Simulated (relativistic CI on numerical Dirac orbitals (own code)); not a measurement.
Energy levels of Db⁵⁵⁺

Computed by Dirac-Coulomb-Breit CI, separate exchange-only KLI orbitals for each configuration, a model potential for QED, unscaled Slater integrals (own radial code, finite nucleus).

Configurations in the expansion (outside the closed core [Ar] 3d10): 4s2 4p6 4d10 4f4, 4s2 4p6 4d10 4f3 5s, 4s2 4p5 4d10 4f5, 4s2 4p6 4d10 4f2 5s2, 4s 4p6 4d10 4f5, 4s2 4p6 4d10 4f2 5s 5p, 4s2 4p6 4d10 4f3 5d, 4s2 4p6 4d9 4f3 5s2, 4s2 4p6 4d10 4f2 5p2, 4s2 4p6 4d10 4f3 6s. Levels of other configurations are missing.

The lowest level is 4s2 4p6 4d10 4f4 3H_4, with 40 % of that term; Hund's rules for 4s2 4p6 4d10 4f4 give 5I with J = 4, of which the calculation keeps J, while another term leads.

| No. | Configuration | Term | J | E (eV) | % | Next component (%) | Landé g |
| --- | --- | --- | --- | --- | --- | --- | --- |
| 1 | 4s2 4p6 4d10 4f4 | 3H | 4 | 0.0000 | 40 | 37 5I | 0.781 |
| 2 | 4s2 4p6 4d10 4f4 | 3F | 2 | 7.1255 | 38 | 17 3D | 0.853 |
| 3 | 4s2 4p6 4d10 4f4 | 3P | 0 | 22.5760 | 59 | 27 5D |  |
| 4 | 4s2 4p6 4d10 4f4 | 5I | 5 | 25.8947 | 67 | 27 3H | 0.943 |
| 5 | 4s2 4p6 4d10 4f4 | 5I | 4 | 29.9491 | 36 | 19 3F | 0.944 |
| 6 | 4s2 4p6 4d10 4f4 | 5F | 1 | 31.7212 | 58 | 35 3D | 0.268 |
| 7 | 4s2 4p6 4d10 4f4 | 3K | 6 | 32.1357 | 43 | 27 5I | 0.961 |
| 8 | 4s2 4p6 4d10 4f4 | 3L | 7 | 33.0861 | 38 | 34 3K | 0.977 |
| 9 | 4s2 4p6 4d10 4f4 | 3G | 3 | 33.6317 | 46 | 21 5F | 0.941 |
| 10 | 4s2 4p6 4d10 4f4 | 3M | 8 | 33.7229 | 34 | 27 1L | 0.990 |
| 11 | 4s2 4p6 4d10 4f4 | 5G | 2 | 34.1617 | 39 | 17 3D | 0.776 |
| 12 | 4s2 4p6 4d10 4f4 | 5G | 3 | 35.1620 | 36 | 32 3F | 1.068 |
| 13 | 4s2 4p6 4d10 4f4 | 3P | 2 | 36.7458 | 30 | 20 1D | 1.288 |
| 14 | 4s2 4p6 4d10 4f4 | 3I | 5 | 39.3923 | 24 | 23 3G | 1.041 |
| 15 | 4s2 4p6 4d10 4f4 | 3F | 4 | 43.7457 | 29 | 25 1G | 1.104 |
| 16 | 4s2 4p6 4d10 4f4 | 5D | 1 | 47.1188 | 59 | 41 3P | 1.491 |
| 17 | 4s2 4p6 4d10 4f4 | 5G | 4 | 50.1034 | 21 | 20 3G | 1.075 |
| 18 | 4s2 4p6 4d10 4f4 | 3H | 6 | 50.4972 | 30 | 23 1I | 1.042 |
| 19 | 4s2 4p6 4d10 4f4 | 3G | 5 | 53.9538 | 26 | 24 3H | 1.098 |
| 20 | 4s2 4p6 4d10 4f4 | 3F | 3 | 54.3144 | 26 | 22 5D | 1.132 |
| 21 | 4s2 4p6 4d10 4f4 | 5D | 2 | 54.3944 | 35 | 16 3F | 1.241 |
| 22 | 4s2 4p6 4d10 4f4 | 5I | 6 | 55.6814 | 60 | 26 3K | 1.013 |
| 23 | 4s2 4p6 4d10 4f4 | 5I | 7 | 59.1264 | 47 | 33 3L | 1.043 |
| 24 | 4s2 4p6 4d10 4f4 | 3M | 8 | 60.6529 | 39 | 32 3K | 1.055 |
| 25 | 4s2 4p6 4d10 4f4 | 3H | 4 | 61.7545 | 26 | 21 5F | 0.994 |
| 26 | 4s2 4p6 4d10 4f4 | 5I | 5 | 62.0849 | 19 | 19 3G | 1.072 |
| 27 | 4s2 4p6 4d10 4f4 | 5F | 2 | 62.9051 | 59 | 32 1D | 0.977 |
| 28 | 4s2 4p6 4d10 4f4 | 3G | 3 | 63.3920 | 44 | 27 5F | 0.958 |
| 29 | 4s2 4p6 4d10 4f4 | 3P | 1 | 64.7055 | 62 | 26 5F | 1.005 |
| 30 | 4s2 4p6 4d10 4f4 | 3M | 9 | 65.1093 | 73 | 27 3L | 1.029 |
| 31 | 4s2 4p6 4d10 4f4 | 5S | 2 | 65.1430 | 42 | 22 1D | 1.316 |
| 32 | 4s2 4p6 4d10 4f4 | 3L | 8 | 65.7374 | 59 | 34 1L | 1.007 |
| 33 | 4s2 4p6 4d10 4f4 | 3F | 4 | 66.5191 | 43 | 18 5F | 1.197 |
| 34 | 4s2 4p6 4d10 4f4 | 3P | 0 | 67.4147 | 90 | 9 5D |  |
| 35 | 4s2 4p6 4d10 4f4 | 3H | 5 | 67.6437 | 38 | 26 3I | 1.032 |
| 36 | 4s2 4p6 4d10 4f4 | 3I | 6 | 67.7164 | 47 | 31 3H | 1.027 |
| 37 | 4s2 4p6 4d10 4f4 | 3F | 2 | 68.0768 | 39 | 29 5G | 0.718 |
| 38 | 4s2 4p6 4d10 4f4 | 5G | 4 | 68.9836 | 33 | 18 1G | 1.068 |
| 39 | 4s2 4p6 4d10 4f4 | 3I | 7 | 69.1264 | 37 | 32 1K | 1.034 |
| 40 | 4s2 4p6 4d10 4f4 | 3D | 3 | 69.2671 | 38 | 37 3F | 1.140 |
| 41 | 4s2 4p6 4d10 4f4 | 1I | 6 | 70.1985 | 34 | 30 3H | 1.057 |
| 42 | 4s2 4p6 4d10 4f4 | 1N | 10 | 71.5230 | 56 | 44 3M | 1.035 |
| 43 | 4s2 4p6 4d10 4f4 | 3H | 4 | 73.3464 | 39 | 28 3F | 1.093 |
| 44 | 4s2 4p6 4d10 4f4 | 3H | 5 | 74.2037 | 28 | 25 3I | 1.041 |
| 45 | 4s2 4p6 4d10 4f4 | 3K | 6 | 74.3258 | 40 | 30 5G | 1.070 |

Energies count from the lowest computed level.

The mean weight of the leading LS term, summed over parents, in these 45 levels is 42 %, and that of the leading jj configuration (from the same eigenvectors) 95 %, so jj coupling describes them better and the LS labels are nominal.

At this charge energies of transitions that change n are usually good to better than 1 %, and those within a shell (Δn = 0) to a few per cent.

LS names give the leading component of a level, which can be under half, so a name can repeat, a term be missing and a line seem to break the LS rules.

Cost: the calculation behind this took 1.4 s of wall time on one thread (processor not recorded).
